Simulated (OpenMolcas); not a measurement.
## C2H6AlN: a line through the functionals

The species is C2H6AlN (10 atoms), meant as a singlet with charge 0. SMILES: `CC#[N+][AlH3-]`. Geometry: relaxed at PBE0-D4/def2-TZVP.

The HOMO–LUMO gap y, in eV, basis 6-31G(d); a is the functional's share of exact exchange. Programs: OpenMolcas 26.06.

```
functional     program     a  y (eV)
      BLYP  OpenMolcas     0    4.30
    revPBE  OpenMolcas     0    4.32
     B3LYP  OpenMolcas   0.2    6.09
      PBE0  OpenMolcas  0.25       ?
     BHLYP  OpenMolcas   0.5    8.89
```

Problem. Fit y = c + s·a to the known rows and predict PBE0.

Solution. 
1. Means of the 4 rows: a = 0.1750, y = 5.900.
2. Σ(Δa)² = 0.1675, Σ(Δa·Δy) = 1.533, so the slope is 1.533/0.1675 = 9.1522.
3. Intercept: 5.900 − (9.1522) × 0.1750 = 4.298. The largest residual of the fit is 0.038.
4. PBE0: 4.298 + (9.1522) × 0.25 = 6.59 eV.

The run gave 6.53 eV, so the prediction is off by +0.06 eV, about the largest residual. Exact exchange lowers occupied levels and raises empty ones.

Run times: 5 timed runs behind this (inputs of 10 atoms) took 38 to 41 s of wall time each (median 41 s), on one thread of AMD EPYC 7R43 (Zen 3). Launch command of the longest: `pymolcas test.inp > test.log`. The hosts were shared, so the times are rough.
